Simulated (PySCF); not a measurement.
H2F4Ga2, singlet, at the geometry of the source list; DF-PBE/STO-3G (PySCF).

The PySCF input:
```python
from pyscf import gto, scf, dft

mol = gto.M(
    atom='''
Ga    1.265100    0.000000    0.000000
Ga   -1.265100    0.000000   -0.000000
H    -0.000000    1.332700   -0.000000
F     2.082900   -0.000000    1.527400
F     2.082900   -0.000000   -1.527400
H    -0.000000   -1.332700   -0.000000
F    -2.082900   -0.000000    1.527400
F    -2.082900   -0.000000   -1.527400
''',
    basis='sto-3g',
    charge=0,
    spin=0,
    verbose=4,
)

mf = dft.RKS(mol)
mf.xc = 'pbe'
mf = mf.density_fit(auxbasis='def2-universal-jkfit')
mf.kernel()
```

Q: What does PySCF print? Leave out banner, timings and long lists.

A: 
```
PySCF version 2.14.0

[INPUT] verbose = 4
[INPUT] num. atoms = 8
[INPUT] num. electrons = 100
[INPUT] charge = 0
[INPUT] spin (= nelec alpha-beta = 2S) = 0
[INPUT] symmetry False subgroup None
[INPUT] Mole.unit = angstrom
[INPUT] Symbol           X                Y                Z      unit          X                Y                Z       unit  Magmom
[INPUT]  1 Ga     1.265100000000   0.000000000000   0.000000000000 AA    2.390692520187   0.000000000000   0.000000000000 Bohr   0.0
[INPUT]  2 Ga    -1.265100000000   0.000000000000   0.000000000000 AA   -2.390692520187   0.000000000000   0.000000000000 Bohr   0.0
[INPUT]  3 H      0.000000000000   1.332700000000   0.000000000000 AA    0.000000000000   2.518438006208   0.000000000000 Bohr   0.0
[INPUT]  4 F      2.082900000000   0.000000000000   1.527400000000 AA    3.936110544857   0.000000000000   2.886367682661 Bohr   0.0
[INPUT]  5 F      2.082900000000   0.000000000000  -1.527400000000 AA    3.936110544857   0.000000000000  -2.886367682661 Bohr   0.0
[INPUT]  6 H      0.000000000000  -1.332700000000   0.000000000000 AA    0.000000000000  -2.518438006208   0.000000000000 Bohr   0.0
[INPUT]  7 F     -2.082900000000   0.000000000000   1.527400000000 AA   -3.936110544857   0.000000000000   2.886367682661 Bohr   0.0
[INPUT]  8 F     -2.082900000000   0.000000000000  -1.527400000000 AA   -3.936110544857   0.000000000000  -2.886367682661 Bohr   0.0

nuclear repulsion = 816.584067620146
number of shells = 30
number of NR pGTOs = 174
number of NR cGTOs = 58
basis = sto-3g
ecp = {}

******** <class 'pyscf.df.df_jk.DFRKS'> ********
method = DFRKS
initial guess = minao
damping factor = 0
level_shift factor = 0
DIIS = <class 'pyscf.scf.diis.CDIIS'>
diis_start_cycle = 1
diis_space = 8
diis_damp = 0
SCF conv_tol = 1e-09
SCF conv_tol_grad = None
SCF max_cycles = 50
direct_scf = False
XC library pyscf.dft.libxc version 7.1.2
    S. Lehtola, C. Steigemann, M. J. T. Oliveira, and M. A. L. Marques,  SoftwareX 7, 1–5 (2018)
XC functionals = pbe
    J. P. Perdew, K. Burke, and M. Ernzerhof,  Phys. Rev. Lett. 77, 3865 (1996)
    J. P. Perdew, K. Burke, and M. Ernzerhof,  Phys. Rev. Lett. 78, 1396 (1997)
    J. P. Perdew, K. Burke, and M. Ernzerhof,  Phys. Rev. Lett. 77, 3865 (1996)
    J. P. Perdew, K. Burke, and M. Ernzerhof,  Phys. Rev. Lett. 78, 1396 (1997)
radial grids:
    Treutler-Ahlrichs [JCP 102, 346 (1995); DOI:10.1063/1.469408] (M4) radial grids

becke partition: Becke, JCP 88, 2547 (1988); DOI:10.1063/1.454033
pruning grids: <function nwchem_prune>
grids dens level: 3
symmetrized grids: False
atomic radii adjust function: <function treutler_atomic_radii_adjust>
small_rho_cutoff = 0
Set gradient conv threshold to 3.16228e-05
Initial guess from minao.
tot grids = 118472
init E= -4194.15203445615
  HOMO = -0.665666873850228  LUMO = -0.550263539552077  gap/eV = 3.14028
cycle= 1 E= -4197.98262529692  delta_E= -3.83  |g|= 0.579  |ddm|= 3.57
  HOMO = 0.223973589834634  LUMO = 0.225881747392622  gap/eV = 0.05192
cycle= 2 E= -4181.47721758504  delta_E= 16.5  |g|= 8.11  |ddm|=  9.1
  HOMO = 0.082320206100932  LUMO = 0.0901477097437517  gap/eV = 0.21300
cycle= 3 E= -4194.94802297409  delta_E= -13.5  |g|= 3.35  |ddm|= 5.07
  HOMO = 0.0499489411837152  LUMO = 0.0708992845415905  gap/eV = 0.57009
cycle= 4 E= -4197.85709031713  delta_E= -2.91  |g|= 0.851  |ddm|= 3.91
  HOMO = 0.0284314647410595  LUMO = 0.051453496386448  gap/eV = 0.62646
cycle= 5 E= -4198.11198853936  delta_E= -0.255  |g|= 0.544  |ddm|= 1.77
  HOMO = 0.00930519633884994  LUMO = 0.0425669983142721  gap/eV = 0.90510
cycle= 6 E= -4198.19458370829  delta_E= -0.0826  |g|= 0.17  |ddm|= 0.566
  HOMO = -0.0147830515688004  LUMO = 0.0304077113461573  gap/eV = 1.22970
cycle= 7 E= -4198.20579409048  delta_E= -0.0112  |g|= 0.00462  |ddm|= 0.356
  HOMO = -0.0136334251945116  LUMO = 0.0300152540491515  gap/eV = 1.18774
cycle= 8 E= -4198.20580772501  delta_E= -1.36e-05  |g|= 0.00505  |ddm|= 0.0508
  HOMO = -0.0133739557046144  LUMO = 0.0301840714645319  gap/eV = 1.18527
cycle= 9 E= -4198.20581793336  delta_E= -1.02e-05  |g|= 0.000909  |ddm|= 0.0169
  HOMO = -0.0134473708162868  LUMO = 0.030160773159027  gap/eV = 1.18664
cycle= 10 E= -4198.20581824553  delta_E= -3.12e-07  |g|= 5.72e-05  |ddm|= 0.00181
  HOMO = -0.0134500697758368  LUMO = 0.0301613606323474  gap/eV = 1.18673
cycle= 11 E= -4198.2058182467  delta_E= -1.18e-09  |g|= 4.47e-05  |ddm|= 0.000233
  HOMO = -0.0134498912746829  LUMO = 0.0301613785605126  gap/eV = 1.18672
cycle= 12 E= -4198.20581824716  delta_E= -4.53e-10  |g|= 2.41e-05  |ddm|= 9.99e-05
  HOMO = -0.0134542275477172  LUMO = 0.0301591213275784  gap/eV = 1.18678
Extra cycle  E= -4198.20581822652  delta_E= 2.06e-08  |g|= 0.000252  |ddm|= 0.000414
SCF not converged.
SCF energy = -4198.20581822652
```

Convergence was not reached.
